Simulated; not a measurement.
B₂F₄, charge -1, doublet, at a GFN2-xTB geometry of the parent state (a state made from the parent by changing its charge; the spin is typed, not shown lowest) (a gas-phase anion, which may not be bound at this level).

Input for the program:
Input:
```yaml
crystal:
  periodic: [false, false, false]
  atoms:
    - {symbol: F, position_ang: [-1.42154176, -1.23245128, -0.09967212]}
    - {symbol: B, position_ang: [-0.80422778, -0.04353446, -0.04293697]}
    - {symbol: F, position_ang: [-1.54844616, 1.07167991, -0.05889277]}
    - {symbol: B, position_ang: [0.80422778, 0.04353446, 0.04293697]}
    - {symbol: F, position_ang: [1.54844616, -1.07167991, 0.05889277]}
    - {symbol: F, position_ang: [1.42154176, 1.23245128, 0.09967212]}
basis:
  gaussian:
    orbitals: STO-3G
hamiltonian:
  xc: cam_b3lyp
total_charge: -1
magnetization: {spin_polarized: true, initial_magnetization: 1}
```

Q: Estimate the total energy that CAM-B3LYP/STO-3G returns for this input.

A: -442.5128 Eh

Q: Predict the <S^2> from CAM-B3LYP/STO-3G.

A: 0.750

Q: Give the number of basis functions at the level CAM-B3LYP/STO-3G.

A: 30

A gas-phase anion may not be bound at this level; its values then depend on the basis.
